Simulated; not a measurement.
Mt I, 109 electrons, occupied as [Rn] 5f14 6d7 7s2 (a chosen configuration; the ground configuration is not known). All-electron calculation, scalar-relativistic Kohn-Sham, r2SCAN, spin-unpolarised, spherical densities, finite nucleus; meta-GGA in the generalised Kohn-Sham scheme; Fermi nuclear charge, rms radius 6.02 fm (estimated from 0.836 A^(1/3) + 0.57 fm). Program: a radial shooting solver on a logarithmic mesh with Libxc functionals.

Normalised radial functions P(r) = r R(r), r in bohr:

```
   r/bohr * 7s (the largest magnitude, 0.695, reaches the edge; | marks zero)
 0.001382                             | *
 0.002198                             | *
 0.003524                             | *
 0.005604                             | *
 0.008985                             |*
   0.0144                            *|
  0.02291                          *  |
  0.03673                           * |
  0.05841                             |  *
  0.09365                             |   *
   0.1489                         *   |
   0.2388                          *  |
   0.3828                             |        *
   0.6088                       *     |
   0.9761                   *         |
    1.552                             |                *
    2.489                             |                          *
    3.958                             |             *
    6.346                             |  *
```

7s: eigenvalue -8.361 eV, 6 radial nodes at r = 0.0108, 0.0470, 0.122, 0.264, 0.541, 1.19 bohr, <r> = 2.68 bohr, 90 % of the charge inside 3.93 bohr.

The run behind this took 0.12 s on one thread (processor not recorded).
